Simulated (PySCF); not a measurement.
Ionisation of N,N-dimethyl-p-phenylenediamine

System: N,N-dimethyl-p-phenylenediamine, `CN(C)c1ccc(N)cc1` (C8H12N2). Numbering: `[CH3:1][N:2]([CH3:3])[c:4]1[cH:5][cH:6][c:7]([NH2:8])[cH:9][cH:10]1` These are map numbers, not IUPAC locants.

Energies: ωB97X-D3(BJ)/ma-def2-SVP (PySCF, density fitting, integration grid level 2) on PBE0-D3(BJ)/def2-SVP structures. The prefix ma- adds one diffuse s and one diffuse p function on all atoms but H. Zero-point and thermal terms (298.15 K, 1 bar) come from unscaled GFN2-xTB harmonic frequencies, with soft modes damped to free rotors in the entropy. These were taken at the GFN2-xTB minima.

Frontier levels of the parent: HOMO -7.00 eV, LUMO 1.64 eV.

Oxidation to the radical cation:
- Vertical ionisation energy (electronic): 6.72 eV
- Adiabatic ionisation energy (with zero-point energy): 6.35 eV
- Adiabatic, electronic part: 6.35 eV
- Vertical gap at the product's structure: 6.09 eV
- Inner reorganisation energy (four-point): 630 meV
- Relaxation of product / of parent: 375 / 255 meV
- ⟨S²⟩ of the product: 0.776
- Largest spin populations: N2 0.32, N8 0.22, C7 0.17, C10 0.09
- Largest changes of atomic charge: N2 0.15, N8 0.14, C7 0.08
- Distances that move most (Å): C7–N8 1.393 → 1.338; N2–C4 1.389 → 1.349; C6–C7 1.401 → 1.424; C7–C9 1.401 → 1.424
- Potential in water: 4.53 V absolute (solvation -33 → -209 kJ/mol)

Solvents are IEF-PCM continua (electrostatics only, gas-phase structures); absolute potentials refer to an electron at rest in vacuum.

Measured values (NIST Chemistry WebBook, evaluated or the median of agreeing entries): adiabatic ionisation energy 6.46 eV (computed 6.35, difference -0.11).

Note: ma-def2-SVP is a small basis, whose errors can reach tens of kJ/mol.

Run with `OMP_NUM_THREADS=1 python redox_run.py task.json out` on 1 thread of AMD EPYC 7R43 64-Core, a shared host. Structures, frequencies and single points: 8.6 min of wall time.
